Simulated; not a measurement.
Reactions of `C[NH][Ga]([Cl])[Cl]`.

Program: an electronic-structure code. Geometries: PBE0-D4/def2-TZVP. ΔE: electronic, gas phase. CCSD(T)/CBS is the MP2 limit (def2-TZVPP, def2-QZVPP) plus CCSD(T) − MP2 in def2-TZVPP, frozen cores. This one scheme is used for every species, atoms too. Open shells (•) are unrestricted, without spin–orbit coupling. Spin–orbit coupling would lower the free atoms: a little for C, Cl; clearly for Ga. For Br, Ga outer-core shells are correlated without core-valence functions, so the limit isn't a true one: a few kJ/mol of doubt a bond, and 10 to 20 or more in all where bonds break to atoms. Scalar relativity is left out up to krypton. One conformer a species, not always the lowest.

```csv
reaction,MP2/CBS(def2) (kcal/mol)
`C[NH][Ga]([Cl])[Cl]` + `N=C=O` → `O=C=[N][Ga]([Cl])[Cl]` + CH₃NH₂,-5.1
`C[NH][Ga]([Cl])[Cl]` + `CCCCBr` → `[Cl][Ga]([Cl])[Br]` + `CCCCNC`,-11.9
`C[NH][Ga]([Cl])[Cl]` + H₂O → `[OH][Ga]([Cl])[Cl]` + CH₃NH₂,0.3
`C[NH][Ga]([Cl])[Cl]` → C• + 2 Cl• + Ga• + 4 H• + N•,742.6
`C[NH][Ga]([Cl])[Cl]` + `CC(C)(C)O` → `CC(C)(C)[O][Ga]([Cl])[Cl]` + CH₃NH₂,-1.6
`C[NH][Ga]([Cl])[Cl]` + `C[Si](C)(C)[GaH2]` → `C[Si](C)(C)[Ga]([Cl])[Cl]` + `C[NH][GaH2]`,-11.0
`C[NH][Ga]([Cl])[Cl]` + `C=CN(C)C` → `C[N](C)[Ga]([Cl])[Cl]` + `C=CNC`,2.9
`C[NH][Ga]([Cl])[Cl]` + `C1N[SiH2]1` → `CN1C[SiH2]1` + `[NH2][Ga]([Cl])[Cl]`,-3.4
`C[NH][Ga]([Cl])[Cl]` + `S[Si]Br` → `C[NH][Ga]([SH])[Cl]` + `Cl[Si]Br`,1.6
`C[NH][Ga]([Cl])[Cl]` + `CC(C)[NH][AlH][Cl]` → `CC(C)[NH][Ga]([Cl])[Cl]` + `C[NH][AlH][Cl]`,-0.8
```

Problem. Give the CCSD(T)/CBS values in the same order. (Estimate.)

Solution. The calculation gave: -5.2, -12.5, -0.2, 726.0, -1.7, -10.6, 2.5, -2.8, 1.5, -0.7 kcal/mol.

Largest T1 diagnostic: 0.018, for `N=C=O`.

Wall-clock times of runs on species here (3 to 19 atoms): PBE0-D4/def2-TZVPP single point (26 runs), 0.2 to 14 s each on 2 to 4 threads, plus one NVIDIA H100 GPU for 7 of the runs; PBE0-D4/def2-TZVP vibrational analysis (21 runs), 0.8 s to 6.8 min each on 2 to 4 threads, plus one NVIDIA H100 GPU for 3 of the runs. They ran on various AMD EPYC, Arm Neoverse and Intel Xeon processors (where recorded). Some hosts and some GPUs were shared with other jobs. The program was a development build.
